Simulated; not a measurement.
A set of 12 reactions (group exchange), with CCSD(T)/CBS values in kJ/mol:

| reaction | ΔE |
| --- | --- |
| `CC(C)(C)Br` + `CCBr` → `CC(Br)C(C)(C)Br` + CH₄ | -14.4 |
| `BC(F)[SiH3]` + `BCC(F)Br` → `B[SiH2]C(B)F` + `CC(F)Br` | 19.9 |
| `[NH2][Hf]([NH2])([NH2])[F]` + `C=C(Cl)I` → `[NH2][Hf]([NH2])([F])[Cl]` + `C=C(N)I` | -126.0 |
| `C=C([SiH3])CCl` + `C1=C[SiH2]1` → `ClCC1=C[SiH2]1` + `C=C[SiH3]` | -3.9 |
| `[CH3][Al]([SiH3])[BH]O` + CH₃OH → `[CH3][Al]([SiH3])[CH2]O` + `BO` | -23.7 |
| `[SiH3][AlH][GeH3]` + `BC` → `B[CH2][AlH][GeH3]` + SiH₄ | -33.2 |
| `[OH][GaH][GeH3]` + `CNCOC` → `CN[CH2][GeH3]` + `C[O][GaH][OH]` | -46.4 |
| `[CH3][Al]([SiH3])[BH]O` + SiH₄ → `O[BH][Al]([SiH3])[SiH3]` + CH₄ | -20.3 |
| `C=C([SiH3])S` + `[CH3][In]([OH])[F]` → `[CH3][In]([F])[SiH3]` + `C=C(O)S` | 58.4 |
| `OC(F)[SiH2][SiH3]` + CH₄ → `C[SiH2]C(O)F` + SiH₄ | 2.3 |
| `BB(F)BF` + `C=CC` → `BB(F)/C=C/C` + `BF` | -65.3 |
| `CS[SiH2][GeH3]` + `[CH3][AlH][GeH3]` → `[CH3][AlH][GeH2][CH3]` + `S[SiH2][GeH3]` | -35.4 |

Computed with an electronic-structure code on PBE0-D4/def2-TZVP structures; ΔE is electronic, products minus reactants. CBS: MP2 limit from def2 TZ/QZ plus the TZ coupled-cluster correction, frozen cores. This one scheme is used for every species. Functionals use def2-TZVPP. B3LYP here is the variant with VWN-RPA as its local correlation; programs differ in this. def2 core potentials past Kr. For Br, Ga, Ge, Hf, I, In outer-core shells are correlated without core-valence functions, which leaves a few kJ/mol of doubt a bond. Scalar relativity is left out up to krypton. Each species was taken in one conformer, which may not be the lowest. Close contacts that the SMILES don't draw, and that count in the energies: F···B 1.87 Å in `B[SiH2]C(B)F`.

(1) Give the mean, mean absolute and largest difference (level minus CCSD(T)/CBS, kJ/mol) for: r2SCAN-D4, PBE0-D4, B3LYP-D4, ωB97X-V, B2PLYP, r2SCAN, PBE0, HF/def2-TZVPP, MP2/def2-TZVPP, SCS-MP2/def2-TZVPP, HF/def2-QZVPP, SCS-MP2/def2-QZVPP, HF/CBS(def2), CCSD/CBS(def2). (Best estimate.)

The largest T1 diagnostic in the set is 0.016, for `[CH3][In]([OH])[F]` (customary mark 0.02).

CCSD(T)/CBS is a level of theory with its own doubt, and the functionals carry their triple-zeta basis error, so these figures describe this set and don't rank the functionals.

Results:

(1) The program gave:
```
             level  mean  mean absolute  largest
         r2SCAN-D4  -2.0            6.2    -18.7
           PBE0-D4  -0.7            9.5    -27.5
          B3LYP-D4  -0.2            5.0    -15.2
           ωB97X-V  -0.1            4.3    -15.5
            B2PLYP  -0.6            3.7     12.0
            r2SCAN  -1.8            6.7    -19.5
              PBE0   0.0           10.8    -30.1
     HF/def2-TZVPP   2.2           12.5     41.0
    MP2/def2-TZVPP  -3.7            5.4     -9.7
SCS-MP2/def2-TZVPP  -1.6            4.6     -8.9
     HF/def2-QZVPP   2.5           12.4     41.6
SCS-MP2/def2-QZVPP  -0.9            5.0    -10.1
      HF/CBS(def2)   2.5           12.4     41.7
    CCSD/CBS(def2)   0.7            2.2      7.4
```

Wall times of runs on species here (4 to 17 atoms): PBE0-D4/def2-TZVPP single point (43 runs), 0.25 to 13 s each on 2 to 4 threads, plus one NVIDIA H100 GPU for 2 of the runs; r2SCAN-D4/def2-TZVPP single point (43 runs), 0.6 to 17 s each on 2 to 4 threads, plus one NVIDIA H100 GPU for 2 of the runs; wB97X-V/def2-TZVPP single point (43 runs), 0.75 to 29 s each on 2 to 4 threads, plus one NVIDIA H100 GPU for 2 of the runs; MP2/def2-QZVPP single point (36 runs), 7.5 to 69 s each on 2 to 4 threads, plus one NVIDIA H100 GPU for 2 of the runs; PBE0-D4/def2-TZVP relaxation (43 runs), 0.85 s to 3.3 min each on 2 to 4 threads, plus one NVIDIA H100 GPU for 3 of the runs; PBE0-D4/def2-TZVP vibrational analysis (31 runs), 1.7 s to 7.1 min each on 2 to 4 threads, plus one NVIDIA H100 GPU for 2 of the runs. They ran on various AMD EPYC, Arm Neoverse and Intel Xeon processors (where recorded). Some hosts and some GPUs were shared, so the times are rough. The program was a development build.
